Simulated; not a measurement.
## Nudged elastic band run: BF2H3O

The input (input.yaml):

```yaml
crystal:
  periodic: [false, false, false]
  atoms:
    - { symbol: B, position_ang: [-0.045307, -0.439117, 0.153112] }
    - { symbol: O, position_ang: [-0.026709, -0.672013, 1.479577] }
    - { symbol: H, position_ang: [-0.913369, -0.643783, 1.857774] }
    - { symbol: F, position_ang: [1.094016, -0.440587, -0.52737] }
    - { symbol: F, position_ang: [-1.180472, -0.212711, -0.515693] }
    - { symbol: H, position_ang: [0.035162, 2.534089, 0.626426] }
    - { symbol: H, position_ang: [0.248379, 2.154922, 1.251775] }
basis:
  gaussian: { orbitals: cc-pVDZ }
hamiltonian:
  xc: pbe0
  dispersion: d4
neb:
  order_check: false
  images: 7
  f_tol: 0.05
  max_iterations: 60
  final_atoms:
    - { symbol: B, position_ang: [0.12674605, 0.5511338, -0.05210045] }
    - { symbol: O, position_ang: [-0.2255339, 0.40341661, 1.68079485] }
    - { symbol: H, position_ang: [0.10740938, -0.48527576, 1.88783927] }
    - { symbol: F, position_ang: [0.80992799, -0.6254369, -0.22921331] }
    - { symbol: F, position_ang: [-1.1582729, 0.53099162, -0.53285127] }
    - { symbol: H, position_ang: [0.7445642, 1.58466675, -0.12495487] }
    - { symbol: H, position_ang: [-1.19314082, 0.32130388, 1.69608678] }
  initial_path:
    images:
      - { positions_ang: [[-0.045307, -0.439117, 0.153112], [-0.026709, -0.672013, 1.479577], [-0.913369, -0.643783, 1.857774], [1.094016, -0.440587, -0.52737], [-1.180472, -0.212711, -0.515693], [0.035162, 2.534089, 0.626426], [0.248379, 2.154922, 1.251775]] }
      - { positions_ang: [[-0.03405604, -0.33092543, 0.1156678], [-0.01904175, -0.50076807, 1.55048876], [-0.91094746, -0.54984351, 1.91973758], [1.10580877, -0.33279874, -0.56038695], [-1.17160171, -0.16397215, -0.55022185], [0.04198531, 2.25340535, 0.58418235], [0.19955288, 1.90570255, 1.26613331]] }
      - { positions_ang: [[-0.02280509, -0.22273387, 0.07822361], [-0.0113745, -0.32952315, 1.62140052], [-0.90852593, -0.45590403, 1.98170116], [1.11760155, -0.22501048, -0.5934039], [-1.16273141, -0.1152333, -0.5847507], [0.04880863, 1.97272171, 0.5419387], [0.15072676, 1.65648311, 1.28049161]] }
      - { positions_ang: [[-0.01155413, -0.1145423, 0.04077941], [-0.00370725, -0.15827822, 1.69231227], [-0.90610439, -0.36196454, 2.04366474], [1.12939432, -0.11722222, -0.62642085], [-1.15386112, -0.06649444, -0.61927955], [0.05563194, 1.69203806, 0.49969506], [0.10190063, 1.40726366, 1.29484992]] }
      - { positions_ang: [[-0.00030318, -0.00635073, 0.00333521], [0.00396, 0.01296671, 1.76322403], [-0.90368286, -0.26802506, 2.10562832], [1.1411871, -0.00943396, -0.6594378], [-1.14499083, -0.01775559, -0.65380839], [0.06245525, 1.41135442, 0.45745141], [0.05307451, 1.15804421, 1.30920822]] }
      - { positions_ang: [[0.03145913, 0.1330204, -0.0105237], [-0.05341348, 0.11057918, 1.74261674], [-0.6509098, -0.32233773, 2.05118106], [1.05837232, -0.16343469, -0.55188168], [-1.14831135, 0.11943121, -0.62356911], [0.23298249, 1.4546825, 0.31184984], [-0.25847932, 0.94885913, 1.40592786]] }
      - { positions_ang: [[0.06322144, 0.27239153, -0.02438262], [-0.11078695, 0.20819166, 1.72200944], [-0.39813674, -0.37665041, 1.9967338], [0.97555754, -0.31743543, -0.44432556], [-1.15163186, 0.25661801, -0.59332983], [0.40350973, 1.49801058, 0.16624827], [-0.57003315, 0.73967405, 1.5026475]] }
      - { positions_ang: [[0.09498374, 0.41176267, -0.03824153], [-0.16816043, 0.30580414, 1.70140215], [-0.14536368, -0.43096308, 1.94228654], [0.89274277, -0.47143617, -0.33676944], [-1.15495238, 0.39380482, -0.56309055], [0.57403696, 1.54133867, 0.0206467], [-0.88158699, 0.53048896, 1.59936714]] }
      - { positions_ang: [[0.12674605, 0.5511338, -0.05210045], [-0.2255339, 0.40341661, 1.68079485], [0.10740938, -0.48527576, 1.88783927], [0.80992799, -0.6254369, -0.22921331], [-1.1582729, 0.53099162, -0.53285127], [0.7445642, 1.58466675, -0.12495487], [-1.19314082, 0.32130388, 1.69608678]] }
```

Command:

```bash
$ dft run input.yaml --threads 1 --pin off --max-ram 2048MiB --backend cpu --events-out ev --progress --plain --runs-dir out
```

Output, in part (warnings, iteration lines, the closing report on the highest movable image, with atoms numbered from 0):

```
NEB end point (image 0): max|allowed force component| = 1.951e-2 eV/Å (the criterion of neb.relax_end_points is 1.000e-2)
NEB end point (image 8): max|allowed force component| = 9.039e-3 eV/Å (the criterion of neb.relax_end_points is 1.000e-2)
NEB iter   1: max|band force component| = 3.129e1 eV/Å  barrier→ = 8.5996 eV  barrier← = 7.9302 eV  Δτ_max = 0.1970 Å  (221 SCF iters)
NEB iter   2: max|band force component| = 3.248e0 eV/Å  barrier→ = 2.0316 eV  barrier← = 1.3622 eV  Δτ_max = 0.2000 Å  (227 SCF iters)
NEB iter   3: max|band force component| = 3.911e0 eV/Å  barrier→ = 1.9161 eV  barrier← = 1.2468 eV  Δτ_max = 0.0978 Å  (204 SCF iters)
NEB iter   4: max|band force component| = 1.431e0 eV/Å  barrier→ = 1.8527 eV  barrier← = 1.1834 eV  Δτ_max = 0.1777 Å  (193 SCF iters)
NEB iter   5: max|band force component| = 1.633e0 eV/Å  barrier→ = 1.5047 eV  barrier← = 0.8353 eV  Δτ_max = 0.0874 Å  (205 SCF iters)
NEB iter   6: max|band force component| = 1.930e0 eV/Å  barrier→ = 1.5179 eV  barrier← = 0.8486 eV  Δτ_max = 0.0440 Å  (198 SCF iters)
NEB iter   7: max|band force component| = 7.949e-1 eV/Å  barrier→ = 1.5185 eV  barrier← = 0.8492 eV  Δτ_max = 0.0652 Å  (202 SCF iters)
NEB iter   8: max|band force component| = 7.569e-1 eV/Å  barrier→ = 1.6020 eV  barrier← = 0.9326 eV  Δτ_max = 0.0876 Å  (188 SCF iters)
NEB iter   9: max|band force component| = 9.552e-1 eV/Å  barrier→ = 1.6582 eV  barrier← = 0.9888 eV  CI = image 3  Δτ_max = 0.0891 Å  (195 SCF iters)
NEB iter  10: max|band force component| = 8.318e-1 eV/Å  barrier→ = 1.7646 eV  barrier← = 1.0952 eV  CI = image 3  Δτ_max = 0.0724 Å  (188 SCF iters)
NEB iter  11: max|band force component| = 3.379e-1 eV/Å  barrier→ = 1.7809 eV  barrier← = 1.1116 eV  CI = image 3  Δτ_max = 0.0213 Å  (199 SCF iters)
NEB iter  12: max|band force component| = 1.754e-1 eV/Å  barrier→ = 1.7735 eV  barrier← = 1.1041 eV  CI = image 3  Δτ_max = 0.0235 Å  (180 SCF iters)
NEB iter  13: max|band force component| = 5.754e-2 eV/Å  barrier→ = 1.7724 eV  barrier← = 1.1030 eV  CI = image 3  Δτ_max = 0.0056 Å  (173 SCF iters)
NEB iter  14: max|band force component| = 2.067e-2 eV/Å  barrier→ = 1.7720 eV  barrier← = 1.1027 eV  CI = image 3  Δτ_max = 0.0000 Å  (314 SCF iters)
Total energy: -8200.12098143 eV, -301.3488878258 hartree
Atom 0 at     0.011520     0.231834     0.123702 Å, force     0.015654    -0.011078    -0.003840 eV/Å
Atom 1 at     0.019909    -0.095106     1.630899 Å, force    -0.013817    -0.000891    -0.002775 eV/Å
Atom 2 at    -0.878547    -0.360271     1.883665 Å, force     0.005363     0.002386     0.010164 eV/Å
Atom 3 at     1.137293    -0.154658    -0.500762 Å, force    -0.002320     0.002691    -0.002568 eV/Å
Atom 4 at    -1.182798    -0.043957    -0.453877 Å, force     0.001076     0.004355     0.004189 eV/Å
Atom 5 at     0.084304     1.600702     0.358067 Å, force    -0.000141     0.015060    -0.005145 eV/Å
Atom 6 at     0.020018     1.102256     1.283906 Å, force    -0.005815    -0.012522    -0.000025 eV/Å
Dipole moment:    -0.300276     0.182965     0.498880 e Å
```

The run converged. Neighbouring images differ by up to 1.3 eV, so the band resolves the path poorly. A vibrational analysis at the climbing image gives one clearly imaginary mode, 1386i cm⁻¹: a first-order saddle point. The orbitals stay closed-shell, which can raise the energy where a bond breaks towards radicals; this wasn't checked here.

Final band (atoms are numbered from 1 in the order of the input):

| image | path coordinate (Å) | energy (kJ/mol) | H6–H7 (Å) | B1–H6 (Å) | O2–H7 (Å) |
| --- | --- | --- | --- | --- | --- |
| 0 | 0.00 | 0.0 | 0.76 | 3.01 | 2.85 |
| 1 | 0.63 | 4.2 | 0.76 | 2.45 | 2.46 |
| 2 | 1.26 | 45.1 | 0.78 | 1.91 | 1.88 |
| 3 | 1.90 | 171.0 | 1.05 | 1.39 | 1.25 |
| 4 | 2.49 | 89.2 | 1.73 | 1.23 | 0.98 |
| 5 | 3.08 | 70.2 | 2.33 | 1.21 | 0.97 |
| 6 | 3.67 | 69.3 | 2.51 | 1.21 | 0.97 |
| 7 | 4.26 | 66.9 | 2.75 | 1.21 | 0.97 |
| 8 | 4.85 | 64.6 | 2.94 | 1.21 | 0.97 |

Run time: 2.9 min on 1 thread of Arm Neoverse V2, on a shared host, peak memory 0.14 GiB.
